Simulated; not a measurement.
All-electron atom: Cf70+ in [Ar] 3d10 (the NIST ground configuration). All-electron calculation, Dirac Kohn-Sham, exchange-only PBE, spin-unpolarised, spherical densities, finite nucleus; Fermi nuclear charge, rms radius 5.84 fm (estimated from 0.836 A^(1/3) + 0.57 fm). Program: a radial shooting solver on a logarithmic mesh with Libxc functionals.

Spin-orbit splittings of the eigenvalues, e(l+1/2) - e(l-1/2), with zeta = 2 splitting/(2l+1) and mean radii in bohr:

shell  occ.  splitting (eV)  zeta (eV)  <r> j=l-1/2  <r> j=l+1/2
2p        6            5301       3534      0.04087      0.05188
3p        6            1303      868.8       0.1222       0.1404
3d       10           260.2      104.1       0.1202       0.1255

The run behind this took 0.07 s of wall time on one thread (processor not recorded).
